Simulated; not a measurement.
Species: Lr. Configuration: [Rn] 5f14 7s2 7p1 (the NIST ground configuration).

Calculated with a radial shooting solver on a logarithmic mesh with Libxc functionals: Dirac Kohn-Sham, exchange-only LDA, spin-unpolarised, spherical densities, finite nucleus; open shells are shared between the two j in proportion to 2j + 1; Fermi nuclear charge, rms radius 5.95 fm (estimated from 0.836 A^(1/3) + 0.57 fm).

Energy parts (eV):
| part | energy |
|---|---|
| total | -1025791.01 |
| kinetic | 1349746.28 |
| electron-nucleus | -2736084.51 |
| Hartree | 375913.74 |
| exchange | -15366.52 |

Orbitals (lengths in bohr, moments of r in powers of bohr; r(90%) holds 90 % of the orbital's charge):
| orbital | occ. | eigenvalue (eV) | <1/r> | r(90%) |
|---|---|---|---|---|
| 1s1/2 | 2 | -153142.0 | 152.4 | 0.0215 |
| 2s1/2 | 2 | -29918.96 | 39.68 | 0.0753 |
| 2p1/2 | 2 | -29030.20 | 39.85 | 0.0643 |
| 2p3/2 | 4 | -22207.49 | 26.01 | 0.0801 |
| 3s1/2 | 2 | -7812.918 | 14.20 | 0.183 |
| 3p1/2 | 2 | -7391.154 | 14.16 | 0.175 |
| 3p3/2 | 4 | -5773.675 | 10.47 | 0.204 |
| 3d3/2 | 4 | -5107.979 | 10.38 | 0.181 |
| 3d5/2 | 6 | -4804.560 | 9.734 | 0.189 |
| 4s1/2 | 2 | -2114.587 | 6.089 | 0.381 |
| 4p1/2 | 2 | -1915.114 | 5.993 | 0.380 |
| 4p3/2 | 4 | -1470.029 | 4.728 | 0.436 |
| 4d3/2 | 4 | -1155.211 | 4.560 | 0.436 |
| 4d5/2 | 6 | -1077.645 | 4.331 | 0.451 |
| 4f5/2 | 6 | -662.4024 | 4.102 | 0.440 |
| 4f7/2 | 8 | -640.4741 | 4.017 | 0.448 |
| 5s1/2 | 2 | -495.6827 | 2.786 | 0.755 |
| 5p1/2 | 2 | -411.2096 | 2.677 | 0.781 |
| 5p3/2 | 4 | -292.2195 | 2.185 | 0.899 |
| 5d3/2 | 4 | -168.6631 | 1.967 | 0.996 |
| 5d5/2 | 6 | -151.2617 | 1.872 | 1.04 |
| 6s1/2 | 2 | -71.5979 | 1.155 | 1.67 |
| 6p1/2 | 2 | -45.8029 | 1.030 | 1.88 |
| 6p3/2 | 4 | -27.3385 | 0.8129 | 2.32 |
| 5f5/2 | 6 | -14.2609 | 1.365 | 1.55 |
| 5f7/2 | 8 | -11.6078 | 1.320 | 1.62 |
| 7s1/2 | 2 | -5.8347 | 0.3763 | 4.94 |
| 6d3/2 | 0 | -2.6997 | 0.4759 | 4.49 |
| 7p1/2 | 0.333333 | -2.1032 | 0.2770 | 6.94 |
| 6d5/2 | 0 | -1.9336 | 0.4289 | 5.07 |
| 7p3/2 | 0.666667 | -1.1063 | 0.2118 | 9.12 |

The highest occupied level is 7p3/2 at -1.106 eV. The configuration is held as typed, so some empty levels lie below it. The electron density at the nucleus is 1.567e+07 e/bohr^3. For comparison, the ionisation energy in NIST's Atomic Spectra Database is 4.96 eV (measured). In exact Kohn-Sham theory the highest level is minus the ionisation energy, but local and semilocal functionals leave it too shallow, through self-interaction and a potential that decays too fast; potentials with the right tail come closer. The density falls to 0.001 e/bohr^3 at r = 5.23 bohr.

Beside tabulated values, note that spin-unpolarised runs miss the spin-polarisation part of the exchange energy of open shells.

The run behind this took 0.26 s (wall time) on one thread (processor not recorded).
